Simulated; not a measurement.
Swapping CH3 for F on Y: the HOMO–LUMO gap

On one Y centre, n of the CH3 ligands are replaced by F. The HOMO–LUMO gap y in eV at wB97M-V/def2-TZVPP. Shapes, held fixed at every level: PBE0-D4/def2-TZVP. Programs: an electronic-structure code.

```
molecule  n  y (eV)
 Y(CH3)3  0    7.87
Y(CH3)2F  1       ?
Y(CH3)F2  2    8.21
     YF3  3   12.01
```

Q: Fit y = c + s·n to the known rows and predict Y(CH3)2F.

A: 
1. Means of the 3 rows: n = 1.66667, y = 9.363.
2. Σ(Δn)² = 4.6667, Σ(Δn·Δy) = 5.6333, so the slope is 5.6333/4.6667 = 1.2071.
3. Intercept: 9.363 − (1.2071) × 1.66667 = 7.351. The largest residual of the fit is 1.56.
4. Y(CH3)2F: 7.351 + (1.2071) × 1 = 8.56 eV.

The run gave 7.88 eV, so the prediction is off by +0.68 eV, within the scatter of the fit. The step per swap changes from +0.01 to +3.80 eV along the series, so a line misses the bend. Other levels give for Y(CH3)2F: BHLYP-D4/def2-TZVPP 6.13; PBE0-D4/def2-TZVPP 4.57 eV. Orbital gaps aren't excitation energies, and the LUMO depends on the basis. The series runs otherwise at B3LYP-D4/def2-TZVPP, BHLYP-D4/def2-TZVPP, PBE-D4/def2-TZVPP, PBE0-D4/def2-TZVPP, SPW92/def2-TZVPP, r2SCAN-D4/def2-TZVPP. For atoms past krypton def2 sets carry core potentials with scalar relativity.

Run times: 12 timed runs behind this (inputs of 4 to 13 atoms) needed 1.4 to 11 s of wall time each (median 2.7 s), on 2 to 4 threads of Intel Xeon 6975P-C or Intel Xeon Platinum 8259CL (where recorded). Some hosts were shared with other jobs. The program was a development build.
